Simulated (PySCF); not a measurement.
Ga(F)3(NH3) (F3GaH3N), SMILES N.[F][Ga]([F])[F] (of its parts, which are bonded in the computed structure), neutral, multiplicity 1. Atoms are numbered in the order given.

```xyz
8

Ga     0.0000     0.0000     0.1972
F      1.4974     0.8645     0.5004
F      0.0000    -1.7291     0.5004
F     -1.4974     0.8645     0.5004
N      0.0000     0.0000    -1.8557
H     -0.8302     0.4793    -2.2119
H      0.0000    -0.9586    -2.2119
H      0.8302     0.4793    -2.2119
```
Charge 0, spin multiplicity 1.

Geometry optimised at r2SCAN-D4/def2-SVP. The structure was generated by enumeration; whether it is a known compound was not checked.

These are PySCF with PBE0/pcSseg-1 values and carry that method's errors.

GIAO shieldings, no solvent; atoms alike by connectivity are averaged. δ = σ(ref) − σ: ¹⁹F against CFCl3 (σ = 167.2 ppm); ¹⁵N against NH3 (σ = 267.4 ppm); ¹H against TMS (σ = 31.56 ppm), references at their B3LYP-D3(BJ)/def2-TZVP geometries, non-relativistic.

```csv
atoms,nucleus,count,δ (ppm)
"F2, F3, F4",¹⁹F,3,…
N5,¹⁵N,1,32.8
"H6, H7, H8",¹H,3,2.49
```

**Question.** Complete the blanks. (An estimate is asked for; the answer gives what the named calculation found.)

**Answer.** 
- F2, F3, F4, δ (ppm): -216.4
